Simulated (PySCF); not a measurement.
Where the electron goes

Species: C₇H₆P₂.
SMILES with atom numbers: `[CH:1]#[C:2][c:3]1[p:4][cH:5][cH:6][c:7]([CH3:8])[p:9]1` (hydrogens: H10 on C1; H11 on C5; H12 on C6; H13, H14, H15 on C8)

Computed, not measured: PySCF, TDDFT wB97X-D/def2-SVPD, vertical, gas phase, core orbitals frozen in the response. Geometry: GFN2-xTB; no solvent, vibrations or thermal averaging.

Frontier orbitals with the atoms that hold most of them (Löwdin shares over 4%, at most four atoms; ? is withheld):

```json
{"orbital": "LUMO+2", "ε (eV)": "2.16", "atoms": "C8 18%, C6 14%, C5 11%, H12 9%"}
{"orbital": "LUMO+1", "ε (eV)": "-0.43", "atoms": "P4 22%, C7 19%, C5 18%, P9 18%"}
{"orbital": "LUMO", "ε (eV)": "-0.69", "atoms": "?"}
{"orbital": "HOMO", "ε (eV)": "-8.65", "atoms": "?"}
{"orbital": "HOMO-1", "ε (eV)": "-8.90", "atoms": "P9 25%, C7 19%, C5 18%, P4 12%"}
{"orbital": "HOMO-2", "ε (eV)": "-9.27", "atoms": "P4 30%, P9 29%, C3 13%, C1 10%"}
{"orbital": "HOMO-3", "ε (eV)": "-10.05", "atoms": "C2 33%, C1 31%, P9 13%, P4 8%"}
```

Question: Which atoms hold the HOMO, and with what shares?

Answer: C1 (bonded to C and H) 21%; C2 (bonded to 2 C) 18%; C3 (bonded to C and 2 P) 17%; P4 (bonded to 2 C) 16%. By element: carbon 56% or more, phosphorus 16% or more.

Question: Give the leading atoms of the LUMO.

Answer: C3 (bonded to C and 2 P) 19%; P9 (bonded to 2 C) 18%; P4 (bonded to 2 C) 15%; C6 (bonded to 2 C and H) 11%. By element: phosphorus 33%, carbon 30% or more.

Question: How does S1 compare with the orbital gap of 7.96 eV?

Answer: S1 is at 3.88 eV (f = 0.0062), 4.08 eV below the gap, made of HOMO-1→LUMO (44%), HOMO→LUMO+1 (41%), HOMO→LUMO (9%). Its leading pair isn't HOMO and LUMO; the energies of that pair differ by 8.21 eV. 

Question: Give energy, strength and leading configuration of S2, S3, S4 and S5, and follow the Löwdin shares of the leading atoms from the occupied to the empty orbital.

Answer: 
- S2 (4.06 eV, f 0.0000), HOMO-2→LUMO (98%): P4 30% → 15%, P9 29% → 18%, C3 13% → 19%
- S3 (4.24 eV, f 0.098), HOMO→LUMO (74%): C1 21% → at most 12%, C2 18% → at most 12%, C3 17% → 19%, P9 at most 16% → 18%
- S4 (4.41 eV, f 0.018), HOMO-2→LUMO+1 (93%): P4 30% → 22%, P9 29% → 18%, C7 at most 10% → 19%
- S5 (4.84 eV, f 0.351), HOMO-1→LUMO+1 (78%): P9 25% → 18%, C7 19% → 19%, P4 12% → 22%

Run time: the TDDFT wB97X-D/def2-SVPD run behind this (15 atoms in its input) took 46 s on one thread of Arm Neoverse V2, with a peak memory of 1.1 GiB. The host was shared with other jobs, which can slow a run.
